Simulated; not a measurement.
Species: Br2+. Configuration: [Ar] 3d10 4s2 4p3 (the NIST ground configuration). Method: scalar-relativistic Kohn-Sham, exchange-only LDA, spin-polarised, spherical densities, point nucleus; open shells are filled with parallel spins first; computed with a radial shooting solver on a logarithmic mesh with Libxc functionals.

Local quantities along the radius. ELF = 1/(1 + alpha^2) is the electron localisation function; alpha = (tau - tau_W)/tau_unif compares the Pauli kinetic energy density with that of the uniform gas (summed over spins); -r V(r) is the screened charge that the Kohn-Sham potential of spin up presents (atomic units); 4 pi r^2 rho is in e/bohr; r v_xc is r times the local exchange-correlation potential of spin up (hartree bohr). tau is taken from the large components.

r (bohr)	ELF	alpha	-r V(r)	4 pi r^2 rho	r v_xc
0.002427	1.000	0.01982	34.64	2.208	-0.07412
0.003186	1.000	0.02079	34.53	3.542	-0.09501
0.004148	1.000	0.02240	34.38	5.517	-0.1203
0.005402	0.999	0.02499	34.20	8.420	-0.1512
0.007034	0.999	0.02907	33.95	12.52	-0.1884
0.009233	0.999	0.03588	33.63	18.17	-0.2336
0.01202	0.998	0.04706	33.22	24.93	-0.2834
0.01565	0.996	0.06709	32.70	32.30	-0.3375
0.02038	0.989	0.1061	32.05	38.92	-0.3921
0.02676	0.964	0.1935	31.23	42.96	-0.4437
0.03484	0.866	0.3926	30.24	42.69	-0.4836
0.04537	0.589	0.8348	29.05	39.00	-0.5125
0.05907	0.326	1.439	27.64	35.74	-0.5439
0.07754	0.345	1.379	25.94	38.01	-0.6081
0.101	0.599	0.8180	24.04	45.90	-0.7070
0.1315	0.776	0.5372	21.90	51.52	-0.8020
0.1712	0.737	0.5978	19.57	46.26	-0.8443
0.2247	0.395	1.238	17.00	33.43	-0.8294
0.2926	0.265	1.667	14.40	28.12	-0.8567
0.381	0.574	0.8608	11.80	32.91	-0.9876
0.4961	0.769	0.5474	9.333	34.04	-1.090
0.646	0.722	0.6200	7.261	24.19	-1.059
0.8479	0.409	1.202	5.649	11.81	-0.9183
1.104	0.220	1.886	4.544	5.893	-0.8384
1.438	0.563	0.8817	3.796	4.285	-0.8803
1.872	0.833	0.4477	3.255	2.964	-0.8793
2.457	0.773	0.5424	2.846	1.291	-0.7453
3.199	0.422	1.170	2.537	0.3210	-0.5201
4.166	0.057	4.078	2.288	0.03943	-0.2860
5.425	0.002	24.86	2.117	0.002026	-0.1173

On this mesh the ELF has minima near r = 0.068, 0.29, 1.1 bohr, which separate the shells, and maxima near 0.0016 (1.00), 0.15 (0.79), 0.57 (0.77), 1.9 (0.83).

Cost: the calculation behind this took 0.16 s (wall time) on one thread (processor not recorded).
